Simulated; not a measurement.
Reaction (redistribution): `[CH3][Zn][NH2]` + `F[SiH2][SiH2]Cl` → `[CH3][Zn][SiH2]Cl` + `N[SiH2]F`

Isolated molecules relaxed with PBE0-D4/def2-TZVP; ΔE leaves out vibrations. CCSD(T)/CBS is the MP2 limit (def2-TZVPP, def2-QZVPP) plus CCSD(T) − MP2 in def2-TZVPP, frozen cores. This one scheme is used for every species. Functionals use def2-TZVPP. Scalar relativity is left out up to krypton. One conformer a species, not always the lowest.

```
             level  ΔE (kJ/mol)  difference from CCSD(T)/CBS
            PBE-D4        -79.2                          4.7
           PBE0-D4        -85.8                         -1.9
           ωB97M-V        -93.7                         -9.8
            B2PLYP        -86.5                         -2.6
               PBE        -80.2                          3.7
    MP2/def2-TZVPP        -83.0                          0.9
SCS-MP2/def2-TZVPP        -83.6                          0.3
CCSD(T)/def2-TZVPP        -83.7                          0.2
     HF/def2-QZVPP        -99.4                        -15.5
    MP2/def2-QZVPP        -82.5                          1.4
       CCSD(T)/CBS        -83.9                            0
```

Largest T1 diagnostic among the species: 0.014.

From PBE to PBE0 (25 % exact exchange), in def2-TZVPP and without D4, ΔE moves by −6.6 kJ/mol. In def2-TZVPP, CCSD(T) changes the Hartree–Fock value by +17.6 kJ/mol (the triples alone add +2.2 kJ/mol) and MP2 by +18.2 kJ/mol.

Wall times of runs on species here (7 to 9 atoms): PBE-D4/def2-TZVPP single point (4 runs), 1.2 to 3.1 s each; PBE0-D4/def2-TZVP vibrational analysis (3 runs), 43 s to 2.1 min each. They ran on 2 to 4 threads of various AMD EPYC and Arm Neoverse processors (where recorded). Some hosts were shared with other jobs. The program was a development build.
